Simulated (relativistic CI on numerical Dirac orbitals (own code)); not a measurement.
Line list: Forbidden lines, Pa9+

These numbers are calculated, not measured: Dirac-Coulomb-Breit CI, orbitals from a KLI potential per configuration, model QED (radiative potential, 1s self-energy scaled to tabulated hydrogen-like ionisation energies), unscaled Slater integrals (own radial code, finite nucleus).

Configuration list (outside the closed core [Xe] 4f14): 5d¹⁰6s²6p², 5d¹⁰6s²6p5f, 5d¹⁰6s6p³, 5d¹⁰6s²6p6d, 5d¹⁰6p⁴, 5d¹⁰6s²5f6d, 5d¹⁰6s6p²6d, 5d¹⁰6s²6p6f, 5d¹⁰6s6p5f², 5d¹⁰6s6p²5f, 5d¹⁰6s²5f7s, 5d¹⁰6s²6p7s, 5d¹⁰6p³5f, 5d¹⁰6s²6p6g, 5d¹⁰6s6p²6f, 5d¹⁰6s²6p7p, 5d⁹6s²6p²5f, 5d¹⁰6s²5f5g, 5d¹⁰6p³6d, 5d¹⁰6s6p²6g, 5d¹⁰6s6p6d², 5d¹⁰6s²6p5g, 5d¹⁰6s²6p7d, 5d¹⁰6s²6d6f, 5d¹⁰6s6p²7s, 5d¹⁰6s²5f², 5d¹⁰6s5f²6d, 5d¹⁰6s5f³, 5d¹⁰6s²6d², 5d¹⁰6s6d³, 5d¹⁰6s5f6d², 5d¹⁰6p²5f², 5d¹⁰6p5f³, 5d¹⁰6p5f²6d, 5d¹⁰6p5f²6f, 5d¹⁰6p²6d², 5d¹⁰6p5f6d², 5d¹⁰6p6d³, 5d¹⁰6p6d²6f, 5d¹⁰6s6p5f6d, 5d¹⁰6s5f6d6f, 5d¹⁰6s²6f², 5d¹⁰6s6d6f², 5d¹⁰6s5f6f², 5d¹⁰6s²5f6f, 5d¹⁰6s5f²6f, 5d¹⁰6s²6d7s, 5d¹⁰6s6d²7s, 5d¹⁰6s5f6d7s, 5d¹⁰6s²5g², 5d¹⁰6s5g²6d, 5d¹⁰6s5f5g², 5d¹⁰6s6p5f7s, 5d¹⁰6s5f²7s, 5d¹⁰6p5f6d7s, 5d¹⁰6s5f6f7s, 5d¹⁰6p5f²7s, 5d¹⁰6s²7s², 5d¹⁰6s6d7s², 5d¹⁰6s5f7s². Double excitations out of closed p, d and f shells are left out; levels of such configurations are missing from the list, as are those of other unlisted configurations, and high levels can miss mixing partners. Some configurations lack a partner that the ground configuration has and come out too high, among them 5d⁹6s²6p²5f, 5d¹⁰6s6p²6f, 5d¹⁰6s6p²6g, 5d¹⁰6s²6p7s, 5d¹⁰6s²6p6g.

```tsv
λ vac (nm)	Lower	Upper	Type	A (s⁻¹)	gf	Branching (%)
37.781	5d¹⁰6s²6p² ³P0 [1]	5d¹⁰6s²6p5f ³D2 [14]	E2	1.25e+03	1.34e-07	5.8
50.931	5d¹⁰6s²6p5f ³F2 [5]	5d¹⁰6s²5f² ³P0 [42]	E2	2.45e+04	9.51e-07	4.9
51.322	5d¹⁰6s²6p5f ³D3 [6]	5d¹⁰6s²5f² ³P1 [43]	E2	1.96e+04	2.32e-06	2.7
51.972	5d¹⁰6s²6p5f ³G4 [7]	5d¹⁰6s²5f² ¹I6 [44]	E2	9.56e+03	5.03e-06	88.9
52.268	5d¹⁰6s²6p5f ³D3 [6]	5d¹⁰6s²5f² ¹D2 [41]	E2	9.72e+03	1.99e-06	2.5
52.794	5d¹⁰6s²6p5f ³G3 [4]	5d¹⁰6s²5f² ³F4 [36]	E2	1.40e+03	5.25e-07	2.9
53.520	5d¹⁰6s²6p² ³P0 [1]	5d¹⁰6s²6p² ³P2 [8]	E2	4.17e+03	8.96e-07	23.1
53.941	5d¹⁰6s²6p² ³P1 [2]	5d¹⁰6s²6p5f ³D1 [17]	E2	1.24e+04	1.63e-06	55.0
54.778	5d¹⁰6s²6p² ¹D2 [3]	5d¹⁰6s²6p5f ¹G4 [18]	E2	4.51e+03	1.83e-06	33.1
55.506	5d¹⁰6s²6p² ³P1 [2]	5d¹⁰6s²6p5f ³D2 [14]	E2	7.35e+03	1.70e-06	34.2
55.923	5d¹⁰6s²6p5f ³G3 [4]	5d¹⁰6s²5f² ³H4 [28]	E2	1.51e+04	6.38e-06	63.6
56.017	5d¹⁰6s²6p5f ³D3 [6]	5d¹⁰6s²5f² ³F4 [36]	E2	6.02e+03	2.55e-06	12.4
56.235	5d¹⁰6s²6p5f ³D3 [6]	5d¹⁰6s²5f² ³F3 [35]	E2	9.69e+03	3.22e-06	6.0
56.268	5d¹⁰6s²6p5f ³F2 [5]	5d¹⁰6s²5f² ³F2 [33]	E2	1.26e+04	2.98e-06	4.3
56.878	5d¹⁰6s²6p5f ³G4 [7]	5d¹⁰6s²5f² ³F4 [36]	E2	5.41e+03	2.36e-06	11.1
57.103	5d¹⁰6s²6p5f ³G4 [7]	5d¹⁰6s²5f² ³F3 [35]	E2	3.92e+03	1.34e-06	2.4
57.217	5d¹⁰6s²6p5f ³G4 [7]	5d¹⁰6s²5f² ³H6 [34]	E2	2.86e+03	1.83e-06	74.7
57.889	5d¹⁰6s²6p5f ³D3 [6]	5d¹⁰6s²5f² ³H5 [31]	E2	3.65e+03	2.02e-06	28.4
57.909	5d¹⁰6s²6p² ¹D2 [3]	5d¹⁰6s²6p5f ³D2 [14]	E2	4.04e+03	1.01e-06	18.8
58.179	5d¹⁰6s²6p² ³P0 [1]	5d¹⁰6s²6p5f ³F2 [5]	E2	1.25e+04	3.16e-06	80.3
58.405	5d¹⁰6s²6p5f ³F2 [5]	5d¹⁰6s²5f² ³H4 [28]	E2	5.70e+03	2.62e-06	24.0
58.439	5d¹⁰6s²6p² ³P1 [2]	5d¹⁰6s²6p5f ¹F3 [11]	E2	3.60e+03	1.29e-06	20.4
58.809	5d¹⁰6s²6p5f ³G4 [7]	5d¹⁰6s²5f² ³H5 [31]	E2	7.97e+03	4.55e-06	62.1
59.162	5d¹⁰6s²6p² ¹D2 [3]	5d¹⁰6s²6p5f ³F4 [12]	E2	3.79e+03	1.79e-06	32.8
61.108	5d¹⁰6s²6p² ¹D2 [3]	5d¹⁰6s²6p5f ¹F3 [11]	E2	5.79e+03	2.27e-06	32.8
63.998	5d¹⁰6s²6p² ³P2 [8]	5d¹⁰6s²5f² ³H4 [28]	E2	1.36e+03	7.54e-07	5.7
83.748	5d¹⁰6s²6p² ³P1 [2]	5d¹⁰6s²6p² ¹S0 [9]	M1	2.25e+04	2.37e-06	83.0
90.687	5d¹⁰6s²6p5f ³G3 [4]	5d¹⁰6s²6p5f ¹G4 [18]	M1	3.89e+03	4.32e-06	28.5
91.958	5d¹⁰6s²6p5f ³D3 [6]	5d¹⁰6s²6p5f ¹D2 [19]	M1	7.54e+03	4.78e-06	38.6
97.730	5d¹⁰6s²6p² ³P1 [2]	5d¹⁰6s²6p² ³P2 [8]	M1	5.96e+03	4.27e-06	32.9
100.63	5d¹⁰6s²6p5f ³D3 [6]	5d¹⁰6s²6p5f ¹G4 [18]	M1	1.48e+03	2.02e-06	10.8
102.01	5d¹⁰6s²6p5f ³F2 [5]	5d¹⁰6s²6p5f ³D1 [17]	M1	5.42e+03	2.54e-06	23.9
103.37	5d¹⁰6s²6p5f ³G3 [4]	5d¹⁰6s²6p5f ³F4 [12]	M1	3.50e+03	5.05e-06	30.3
103.45	5d¹⁰6s²6p5f ³G4 [7]	5d¹⁰6s²6p5f ¹G4 [18]	M1	1.88e+03	2.72e-06	13.8
105.43	5d¹⁰6s²6p² ¹D2 [3]	5d¹⁰6s²6p² ³P2 [8]	M1	5.27e+03	4.39e-06	29.1
107.76	5d¹⁰6s²6p5f ³F2 [5]	5d¹⁰6s²6p5f ³D2 [14]	M1	3.83e+03	3.33e-06	17.8
108.64	5d¹⁰6s²6p5f ³D3 [6]	5d¹⁰6s²6p5f ³D3 [16]	M1	4.77e+03	5.91e-06	14.8
109.46	5d¹⁰6s²6p5f ³G3 [4]	5d¹⁰6s²6p5f ¹F3 [11]	M1	3.57e+03	4.49e-06	20.2
111.92	5d¹⁰6s²6p5f ³G4 [7]	5d¹⁰6s²6p5f ³D3 [16]	M1	1.52e+03	1.99e-06	4.7
112.59	5d¹⁰6s²6p5f ³G4 [7]	5d¹⁰6s²6p5f ³G5 [15]	M1	6.56e+03	1.37e-05	87.5
114.47	5d¹⁰6s²6p² ³P1 [2]	5d¹⁰6s²6p5f ³F2 [5]	M1	1.48e+03	1.46e-06	9.5
116.49	5d¹⁰6s²6p5f ³D3 [6]	5d¹⁰6s²6p5f ³F4 [12]	M1	1.30e+03	2.39e-06	11.3
118.31	5d¹⁰6s²6p² ³P0 [1]	5d¹⁰6s²6p² ³P1 [2]	M1	7.61e+03	4.79e-06	100.0
119.39	5d¹⁰6s²6p5f ³F2 [5]	5d¹⁰6s²6p5f ¹F3 [11]	M1	1.98e+03	2.97e-06	11.2
120.28	5d¹⁰6s²6p5f ³G4 [7]	5d¹⁰6s²6p5f ³F4 [12]	M1	1.83e+03	3.56e-06	15.8
```

Terms are leading LS components. Brackets give the number of a level in order of energy, since labels repeat. The list gives strong lines, with weight on those to low levels, among the lowest 400 of 7397 levels, so that lines to higher ones, which can be the strongest, are missing. Levels whose partners in the same complex of configurations lie outside the list can be far off, and so can their lines. Rates are taken at the computed energies, electric ones in the length gauge.

At this charge transitions that keep the count of f electrons are usually good to a few per cent. Levels and lines within the n = 5 or 6 shells can be off by up to 10 % or somewhat more, and those that change n by about 2 %, since core polarisation is missing. Levels that differ in their count of f electrons can be misplaced by several ten thousand cm⁻¹, since the correlation energy of f electrons is missing or only estimated; rates across such gaps can be off by orders of magnitude.

LS names give the leading component of a level, which can be under half, so a name can repeat, a term be missing and a line seem to break the LS rules.

Timing: the calculation behind this took 14 s (wall time) on one thread of Arm Neoverse V1. The host was shared with other jobs.
